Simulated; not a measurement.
Ideal-gas functions of `C[NH][InH][F]` at 600 K and 1 bar, from a frequency run at PBE0-D4/def2-TZVP.

Molar mass 164.87 g/mol, point group Cs (symmetry number 1), electronic degeneracy 1, moments of inertia 77.133, 172.27, 246.235 u Å². Harmonic wavenumbers (cm⁻¹, unscaled): 82, 107, 151, 268, 372, 428, 439, 575, 588, 1089, 1133, 1134, 1382, 1458, 1490, 1510, 1923, 3002, 3046, 3123, 3635.

Use S(trans) = R[1.5 ln M + 2.5 ln T − 1.1517]; rotational temperatures θ = 24.2544 K / I; S(rot) = R[ln(√π/σ · √(T³/θAθBθC)) + 1.5]; for each mode x = 1.438777 ν̃/T, S = R[x/(eˣ − 1) − ln(1 − e⁻ˣ)] and H = RT x/(eˣ − 1); 1 cm⁻¹ = 0.0119627 kJ/mol; R = 8.31446 J/(mol·K).

By hand: the entropy, in J/(mol·K).

Translation 187.1. Rotation: θ = 0.3144, 0.1408, 0.0985 K, giving 119.6. Vibration, mode by mode: 21.85, 19.65, 16.81, 12.13, 9.53, 8.45, 8.26, 6.27, 6.11, 2.35, 2.17, 2.16, 1.35, 1.16, 1.09, 1.05, 0.47, 0.05, 0.05, 0.04, 0.01, in all 121.0. Electronic 0.0. Sum 427.7 J/(mol·K).

By hand: H − E and G − E in kJ/mol, counted from the electronic energy.

Zero-point energy ½ × 26935 × 0.0119627 = 161.1; thermal vibration 35.4; translation, rotation and pV give 4 RT = 20.0. H − E = 216.5 kJ/mol, and G − E = 216.5 − 600 × 427.7/1000 = -40.1 kJ/mol.

Vibration gives 28 % of the entropy, 41.5 J/(mol·K) of it from the modes under 150 cm⁻¹: soft modes count most, and the harmonic formula is weakest for them. The sum counts one conformer and one mirror image; others add a mixing term.

Wall times of runs on this molecule (9 atoms): PBE0-D4/def2-TZVP relaxation, 17 s; PBE0-D4/def2-TZVP vibrational analysis, 95 s. They ran on 4 threads (processor not recorded). The program was a development build.
